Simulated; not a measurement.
Input (wB97M-V/def2-TZVPD):

Input:
```yaml
crystal:
  periodic: [false, false, false]
  atoms:
    - {symbol: Li, position_ang: [-0.00000000, -0.00000000, -1.86756739]}
    - {symbol: C, position_ang: [0.00000000, 0.00000000, 1.06166983]}
    - {symbol: N, position_ang: [-0.00000000, -0.00000000, -0.10961669]}
basis:
  gaussian:
    orbitals: def2-TZVPD
hamiltonian:
  xc: {name: wB97M-V}
total_charge: 1
magnetization: {spin_polarized: true, initial_magnetization: 1}
```

Output:

```
Functional definition: wB97M-V
integrals: 0.03 GiB planned
518 factors; their error is unknown
integrals: 0.06 GiB planned
171 factors; integrals over basis functions are off by at most 6.8e-5 eV
mean field: 0.39 GiB planned
mean field evaluation 1: about -2709.3803 eV, gradient 5.9e1 eV
mean field evaluation 2: about -2685.8873 eV, gradient 9.1e1 eV
mean field evaluation 4: about -2721.9144 eV, gradient 2.1e0 eV
mean field evaluation 8: about -2721.9825 eV, gradient 2.0e-1 eV
mean field evaluation 16: about -2721.9898 eV, gradient 9.0e-5 eV
mean field -2721.98977884 eV, -100.0312793415 hartree, gradient 1.6e-5 eV, S^2 0.771365; 1 other end points of the search recorded, 0 dependent functions left out
reference -2721.98981440 eV, -100.0312806482 hartree; 8, 7 occupied and 83, 84 virtual orbitals, 518 factors
Total energy: -2721.98981440 eV, -100.0312806482 hartree
```

This state (charge 1, doublet) is run at the relaxed geometry of the species with charge 0 and multiplicity 1.
